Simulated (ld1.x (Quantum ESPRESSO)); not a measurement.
## LDA (PZ) PAW dataset for No, scalar-relativistic all-electron reference.

No (Z = 102), PAW, made with ld1.x (Quantum ESPRESSO) 7.5 (LDA (PZ), scalar-relativistic). Core [Rn] 5f13, reference 6d1 7s1 7p1. Waves: 7s (bound): rcut 1.90, rcutus 2.45 bohr; 7s channel at 4.9 Ry: rcut 1.90, rcutus 2.45 bohr; 7p (bound): rcut 2.85, rcutus 3.55 bohr; 7p channel at 1.45 Ry: rcut 2.85, rcutus 3.55 bohr; 6d (bound): rcut 0.70, rcutus 0.80 bohr; 6d channel at 0.45 Ry: rcut 0.70, rcutus 0.80 bohr. Local part: all-electron potential smoothed inside 0.75 bohr (lloc = -1). Core correction: Bessel-smoothed model core inside 0.50 bohr. Augmentation charge: PSQ, inside the norm-conserving radii.

All-electron outer shells of the reference configuration (LDA (PZ), scalar-relativistic, ld1.x):

```
shell  level (eV)  outermost node (bohr)  outermost maximum (bohr)
   6p      -31.24                   0.73                      1.33
   5f      -12.95                   0.36                      0.78
   7s       -6.42                   1.42                      2.86
   6d       -2.91                   0.87                      2.09
   7p       -1.94                   1.87                      4.37
```

(1) Is a potential produced?

## Answers

(1) No. ld1.x (Quantum ESPRESSO) 7.5 stopped with "compute_chi: chi too large beyond r_c": the function χ = (ε − T − V_loc)φ does not vanish beyond the cutoff radius. The 6d radius of 0.80 bohr lies inside the outermost node of the all-electron wave at 0.87 bohr.

The run behind this lasted 0.75 s of wall time on one thread (processor not recorded).
